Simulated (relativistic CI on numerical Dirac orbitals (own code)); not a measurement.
# Electric-dipole transitions in Ts LX

These numbers are calculated, not measured: Dirac-Coulomb-Breit CI, orbitals from a KLI potential per configuration, a model potential for QED, unscaled Slater integrals (own radial code, finite nucleus).

CI space (outside the closed core [Ar] 3d10): 4s2.4p6.4d10.4f12, 4s2.4p6.4d9.4f13, 4s2.4p6.4d10.4f11.5s, 4s2.4p6.4d8.4f14, 4s2.4p6.4d10.4f10.5s2, 4s2.4p5.4d10.4f13, 4s2.4p6.4d10.4f11.5p, 4s2.4p6.4d10.4f10.5s.5p, 4s2.4p6.4d9.4f12.5s, 4s2.4p6.4d8.4f13.5s, 4s2.4p4.4d10.4f14, 4s.4p6.4d10.4f13, 4s2.4p6.4d10.4f11.5f, 4s2.4p5.4d10.4f11.5s2, 4p6.4d10.4f14, 4s.4p6.4d9.4f14. Levels of other configurations are missing.

| λ vac (Å) | Lower | Upper | A (s⁻¹) | log gf | S velocity/length |
| --- | --- | --- | --- | --- | --- |
| 17.750 | 4s2.4p6.4d10.4f12 3H_5 [5] | 4s2.4p6.4d9.4f13 1H°_5 [185] | 1.23e+12 | -0.19 | 0.96 |
| 17.836 | 4s2.4p6.4d10.4f12 3H_4 [11] | 4s2.4p6.4d9.4f13 3G°_3 [196] | 1.20e+13 | 0.60 | 0.91 |
| 18.059 | 4s2.4p6.4d10.4f12 1G_4 [6] | 4s2.4p6.4d9.4f13 3D°_3 [180] | 4.29e+12 | 0.17 | 0.92 |
| 18.081 | 4s2.4p6.4d10.4f12 3F_3 [7] | 4s2.4p6.4d9.4f13 3D°_3 [180] | 3.23e+12 | 0.04 | 0.96 |
| 18.089 | 4s2.4p6.4d10.4f12 1I_6 [9] | 4s2.4p6.4d9.4f13 1H°_5 [185] | 9.79e+12 | 0.72 | 0.88 |
| 18.117 | 4s2.4p6.4d10.4f12 3H_5 [5] | 4s2.4p6.4d9.4f13 3G°_4 [169] | 6.27e+12 | 0.44 | 0.91 |
| 18.130 | 4s2.4p6.4d10.4f12 3P_2 [8] | 4s2.4p6.4d9.4f13 3P°_2 [184] | 3.33e+12 | -0.09 | 0.97 |
| 18.195 | 4s2.4p6.4d10.4f12 1G_4 [6] | 4s2.4p6.4d9.4f13 3G°_4 [169] | 2.52e+12 | 0.05 | 0.96 |
| 18.274 | 4s2.4p6.4d10.4f12 3P_1 [10] | 4s2.4p6.4d9.4f13 3P°_2 [184] | 3.40e+12 | -0.07 | 1.03 |
| 18.422 | 4s2.4p6.4d10.4f12 3F_2 [12] | 4s2.4p6.4d9.4f13 3F°_2 [191] | 6.75e+12 | 0.23 | 0.99 |
| 18.467 | 4s2.4p6.4d10.4f12 3H_4 [11] | 4s2.4p6.4d9.4f13 3H°_4 [189] | 2.83e+12 | 0.11 | 0.97 |
| 21.354 | 4s2.4p6.4d10.4f12 1D_2 [3] | 4s2.4p6.4d9.4f13 1P°_1 [67] | 2.84e+12 | -0.24 | 0.95 |
| 21.364 | 4s2.4p6.4d10.4f12 3H_6 [1] | 4s2.4p6.4d9.4f13 3G°_5 [63] | 7.76e+12 | 0.77 | 0.89 |
| 21.412 | 4s2.4p6.4d10.4f12 3F_4 [2] | 4s2.4p6.4d9.4f13 3D°_3 [64] | 5.30e+12 | 0.41 | 0.91 |
| 21.495 | 4s2.4p6.4d10.4f12 3H_5 [5] | 4s2.4p6.4d9.4f13 3H°_5 [100] | 9.40e+11 | -0.14 | 0.96 |
| 21.691 | 4s2.4p6.4d10.4f12 3F_3 [7] | 4s2.4p6.4d9.4f13 3D°_2 [98] | 3.29e+12 | 0.06 | 0.93 |
| 21.712 | 4s2.4p6.4d10.4f12 3P_2 [8] | 4s2.4p6.4d9.4f13 3D°_1 [106] | 3.41e+12 | -0.14 | 0.96 |
| 21.791 | 4s2.4p6.4d10.4f12 1G_4 [6] | 4s2.4p6.4d9.4f13 3F°_3 [97] | 3.24e+12 | 0.21 | 0.91 |
| 21.800 | 4s2.4p6.4d10.4f12 3H_5 [5] | 4s2.4p6.4d9.4f13 3G°_4 [93] | 3.44e+12 | 0.34 | 0.90 |
| 21.823 | 4s2.4p6.4d10.4f12 3F_3 [7] | 4s2.4p6.4d9.4f13 3F°_3 [97] | 1.62e+12 | -0.09 | 0.99 |
| 21.913 | 4s2.4p6.4d10.4f12 3P_0 [4] | 4s2.4p6.4d9.4f13 1P°_1 [67] | 2.33e+12 | -0.30 | 1.07 |
| 21.915 | 4s2.4p6.4d10.4f12 1G_4 [6] | 4s2.4p6.4d9.4f13 3G°_4 [93] | 1.18e+12 | -0.12 | 1.00 |
| 21.995 | 4s2.4p6.4d10.4f12 1I_6 [9] | 4s2.4p6.4d9.4f13 3H°_5 [100] | 3.00e+12 | 0.38 | 0.86 |
| 22.126 | 4s2.4p6.4d10.4f12 1D_2 [3] | 4s2.4p6.4d9.4f13 1D°_2 [60] | 4.22e+12 | 0.19 | 0.99 |
| 22.223 | 4s2.4p6.4d10.4f12 3F_4 [2] | 4s2.4p6.4d9.4f13 3F°_4 [50] | 3.04e+12 | 0.31 | 0.97 |
| 22.245 | 4s2.4p6.4d10.4f12 3H_6 [1] | 4s2.4p6.4d9.4f13 3H°_6 [43] | 1.27e+12 | 0.09 | 0.96 |
| 23.677 | 4s2.4p6.4d10.4f11.5s 5I°_8 [14] | 4s2.4p6.4d10.4f11.5p 5K_9 [200] | 6.70e+12 | 1.03 | 1.01 |
| 23.861 | 4s2.4p6.4d10.4f11.5s 3I°_7 [15] | 4s2.4p6.4d10.4f11.5p 3H_6 [199] | 3.63e+12 | 0.61 | 1.01 |
| 99.710 | 4s2.4p6.4d10.4f11.5s 5I°_8 [14] | 4s2.4p6.4d10.4f11.5p 5H_7 [92] | 6.23e+10 | 0.14 | 0.66 |
| 100.84 | 4s2.4p6.4d10.4f11.5s 3I°_7 [15] | 4s2.4p6.4d10.4f11.5p 3K_8 [96] | 5.78e+10 | 0.18 | 0.95 |

Terms are leading LS components. Brackets give the number of a level in order of energy, since labels repeat. The list gives strong lines, with weight on those to low levels, among the lowest 200 of 2843 levels, so that lines to higher ones, which can be the strongest, are missing. Levels whose partners in the same complex of configurations lie outside the list can be far off, and so can their lines. Rates are taken at the computed energies, electric ones in the length gauge. A velocity-to-length ratio far from 1 marks an uncertain rate.

At this charge energies of transitions that change n are usually good to better than 1 %, and those within a shell (Δn = 0) to a few per cent.

Question: From the table, what is the radiative lifetime of 4s2.4p6.4d9.4f13 1H°_5?

Answer: The listed rates from this level add up to about 1.10e+13 s⁻¹, 98 % of its decay; with all channels τ = 8.88e-14 s.

LS names give the leading component of a level, which can be under half, so a name can repeat, a term be missing and a line seem to break the LS rules.

Run time: the run behind this took 1.7 s of wall time on one thread (processor not recorded).
